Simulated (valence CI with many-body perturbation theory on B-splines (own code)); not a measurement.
**Bh CII: electric-dipole lines**

Method: valence CI with perturbative core correlation (CI+MBPT): four valence electrons over a frozen Dirac-Fock core [He], radial functions for each j: 11 s, 11 p, 10 d, 8 f, 5 g, 2 h, with the one-electron correlation potential Σ1 (screened to all orders), the two-electron term Σ2, the three-electron term Σ3, Breit, model QED; selected single and double excitations, second order for the rest, scaled by the run's own slope (own B-spline code, finite nucleus).

The last digits are not significant, and no measured levels were compared; by estimate large intervals hold to a few tenths of a per cent, small ones and those within an open d or f shell to about a per cent. Among the levels kept, up to 1400 cm⁻¹ of a level comes from second order outside the variational space, and about a tenth of that is noise between levels of different J, which matters for small intervals.

Lines 201 to 250 of 600 in falling wavelength, among levels below 313030 × 10³ cm⁻¹, chosen from the strongest by gf and those to the six lowest levels. Wavelengths and rates use the calculated energies. Electric multipoles are in the length gauge, E1 and E2 with the static RPA response of the core. Weak lines are less certain than strong ones. Lines between different terms over intervals too small for the method are left out, as are lines whose strength nearly cancels. The highest levels of a list are the least certain.

Levels are named by their leading jj configuration (3d3/2^4 stands for four electrons in 3d with j = 3/2), which in mixed levels can hold well under half, so a name can repeat and another be missing. Letters in brackets count levels of one name in rising energy.

| λ vac (Å) | Upper | Lower | A (s⁻¹) | S (a.u.) |
| --- | --- | --- | --- | --- |
| 4.459 | (2s 2p1/2^2 3p3/2) J=1 | (2s 2p1/2^2 3s) J=1 | 2.96e+13 | 3.88e-03 |
| 4.457 | (2s 2p1/2 2p3/2 3d3/2) J=2 [b] | (2s 2p1/2 2p3/2 3p1/2) J=1 [a] | 8.07e+11 | 1.76e-04 |
| 4.452 | (2s 2p1/2 2p3/2 3p3/2) J=1 [b] | (2s 2p1/2 2p3/2 3s) J=1 [a] | 1.75e+12 | 2.29e-04 |
| 4.448 | (2s 2p1/2 2p3/2 3p3/2) J=2 [a] | (2s 2p1/2 2p3/2 3s) J=2 [a] | 2.66e+13 | 5.78e-03 |
| 4.437 | (2s 2p1/2 2p3/2 3p3/2) J=3 [b] | (2s 2p1/2 2p3/2 3s) J=3 | 4.79e+13 | 1.45e-02 |
| 4.433 | (2s^2 2p3/2 3p3/2) J=2 | (2s^2 2p3/2 3s) J=2 | 4.42e+13 | 9.50e-03 |
| 4.407 | (2s 2p1/2 2p3/2 3p3/2) J=2 [b] | (2s 2p1/2 2p3/2 3s) J=2 [a] | 1.84e+13 | 3.88e-03 |
| 4.382 | (2s^2 2p3/2 3p3/2) J=0 | (2s^2 2p3/2 3s) J=1 | 9.24e+13 | 3.84e-03 |
| 4.355 | (2s 2p1/2 2p3/2 3p3/2) J=3 [c] | (2s 2p1/2 2p3/2 3s) J=2 [b] | 1.10e+13 | 3.15e-03 |
| 4.348 | (2s 2p1/2 2p3/2 3p3/2) J=2 [c] | (2s 2p1/2 2p3/2 3s) J=2 [b] | 1.13e+12 | 2.29e-04 |
| 4.295 | (2s 2p1/2 2p3/2 3p3/2) J=2 [c] | (2s 2p1/2 2p3/2 3s) J=1 [a] | 5.97e+12 | 1.17e-03 |
| 4.275 | (2s 2p1/2 2p3/2 3p3/2) J=3 [c] | (2s 2p1/2 2p3/2 3s) J=3 | 5.46e+11 | 1.47e-04 |
| 4.257 | (2s^2 2p1/2 3d5/2) J=2 | (2s 2p1/2^2 3s) J=1 | 8.83e+11 | 1.68e-04 |
| 4.254 | (2s 2p1/2 2p3/2 3p3/2) J=3 [a] | (2s^2 2p3/2 3p1/2) J=2 | 5.56e+11 | 1.48e-04 |
| 4.229 | (2s 2p1/2 2p3/2 3p3/2) J=1 [a] | (2s^2 2p3/2 3p1/2) J=1 | 2.19e+12 | 2.46e-04 |
| 4.197 | (2s 2p1/2 2p3/2 3p3/2) J=2 [a] | (2s^2 2p3/2 3p1/2) J=1 | 1.24e+12 | 2.26e-04 |
| 4.195 | (2s 2p1/2 2p3/2 3p3/2) J=2 [a] | (2s^2 2p3/2 3p1/2) J=2 | 1.07e+12 | 1.95e-04 |
| 4.135 | (2s 2p1/2 2p3/2 3p3/2) J=3 [b] | (2s^2 2p3/2 3p1/2) J=2 | 1.06e+12 | 2.58e-04 |
| 4.070 | (2s 2p1/2^2 3p3/2) J=1 | (2s^2 2p1/2 3p1/2) J=0 | 2.05e+12 | 2.05e-04 |
| 3.995 | (2s 2p1/2 2p3/2 3p3/2) J=3 [c] | (2s^2 2p3/2 3p1/2) J=2 | 5.80e+11 | 1.28e-04 |
| 2.017 | (2s^2 2p1/2 4p1/2) J=1 | (2s^2 2p1/2 3d3/2) J=1 | 2.90e+13 | 3.52e-04 |
| 2.010 | (2s 2p1/2^2 4p1/2) J=1 | (2s 2p1/2^2 3d3/2) J=2 | 1.40e+14 | 1.68e-03 |
| 2.009 | (2s 2p1/2^2 4p1/2) J=0 | (2s 2p1/2^2 3d3/2) J=1 | 1.70e+14 | 6.80e-04 |
| 2.009 | (2s 2p1/2^2 4p1/2) J=1 | (2s 2p1/2^2 3d3/2) J=1 | 2.85e+13 | 3.42e-04 |
| 2.008 | (2s^2 2p1/2 4p1/2) J=1 | (2s^2 2p1/2 3d3/2) J=2 | 1.41e+14 | 1.69e-03 |
| 2.007 | (2s^2 2p1/2 4p1/2) J=0 | (2s^2 2p1/2 3d3/2) J=1 | 1.65e+14 | 6.59e-04 |
| 2.000 | (2s 2p1/2^2 4s) J=1 | (2s 2p1/2^2 3p3/2) J=1 | 7.47e+13 | 8.85e-04 |
| 1.995 | (2s 2p1/2^2 4s) J=1 | (2s 2p1/2^2 3p3/2) J=2 | 3.70e+14 | 4.35e-03 |
| 1.995 | (2s^2 2p1/2 4s) J=0 | (2s^2 2p1/2 3p3/2) J=1 | 4.52e+14 | 1.77e-03 |
| 1.994 | (2s^2 2p1/2 4s) J=1 | (2s^2 2p1/2 3p3/2) J=1 | 7.47e+13 | 8.77e-04 |
| 1.993 | (2s 2p1/2^2 4s) J=0 | (2s 2p1/2^2 3p3/2) J=1 | 4.48e+14 | 1.75e-03 |
| 1.993 | (2s^2 2p1/2 4s) J=1 | (2s^2 2p1/2 3p3/2) J=2 | 3.77e+14 | 4.42e-03 |
| 1.859 | (2s 2p1/2^2 4p3/2) J=2 | (2s 2p1/2^2 3d5/2) J=2 | 4.12e+12 | 6.52e-05 |
| 1.857 | (2s 2p1/2^2 4p3/2) J=1 | (2s 2p1/2^2 3d5/2) J=2 | 6.37e+13 | 6.04e-04 |
| 1.854 | (2s^2 2p1/2 4p3/2) J=1 | (2s^2 2p1/2 3d5/2) J=2 | 6.36e+13 | 6.00e-04 |
| 1.854 | (2s^2 2p1/2 4p3/2) J=2 | (2s^2 2p1/2 3d5/2) J=2 | 4.17e+12 | 6.56e-05 |
| 1.854 | (2s^2 2p1/2 4p3/2) J=2 | (2s^2 2p1/2 3d5/2) J=3 | 5.90e+13 | 9.27e-04 |
| 1.852 | (2s 2p1/2^2 4p3/2) J=2 | (2s 2p1/2^2 3d5/2) J=3 | 5.78e+13 | 9.06e-04 |
| 1.781 | (2s 2p1/2^2 4f5/2) J=3 | (2s 2p1/2^2 3d5/2) J=2 | 8.17e+12 | 1.59e-04 |
| 1.780 | (2s 2p1/2^2 4f5/2) J=2 | (2s 2p1/2^2 3d5/2) J=2 | 8.44e+13 | 1.17e-03 |
| 1.775 | (2s^2 2p1/2 4f5/2) J=3 | (2s^2 2p1/2 3d5/2) J=2 | 4.29e+12 | 8.29e-05 |
| 1.775 | (2s^2 2p1/2 4f5/2) J=3 | (2s^2 2p1/2 3d5/2) J=3 | 9.10e+13 | 1.76e-03 |
| 1.775 | (2s^2 2p1/2 4f5/2) J=2 | (2s^2 2p1/2 3d5/2) J=2 | 8.84e+13 | 1.22e-03 |
| 1.775 | (2s^2 2p1/2 4f5/2) J=2 | (2s^2 2p1/2 3d5/2) J=3 | 6.39e+12 | 8.81e-05 |
| 1.775 | (2s 2p1/2^2 4f5/2) J=3 | (2s 2p1/2^2 3d5/2) J=3 | 9.22e+13 | 1.78e-03 |
| 1.774 | (2s 2p1/2^2 4f5/2) J=2 | (2s 2p1/2^2 3d5/2) J=3 | 6.57e+12 | 9.06e-05 |
| 1.753 | (2s 2p1/2^2 4f7/2) J=3 | (2s 2p1/2^2 3d5/2) J=2 | 1.41e+15 | 2.62e-02 |
| 1.748 | (2s^2 2p1/2 4f7/2) J=3 | (2s^2 2p1/2 3d5/2) J=2 | 1.39e+15 | 2.56e-02 |
| 1.748 | (2s^2 2p1/2 4f7/2) J=4 | (2s^2 2p1/2 3d5/2) J=3 | 1.47e+15 | 3.49e-02 |
| 1.748 | (2s^2 2p1/2 4f7/2) J=3 | (2s^2 2p1/2 3d5/2) J=3 | 7.08e+13 | 1.31e-03 |

The calculation behind this took 98 s of wall time on one thread of Arm Neoverse V1. The host was shared with other jobs.
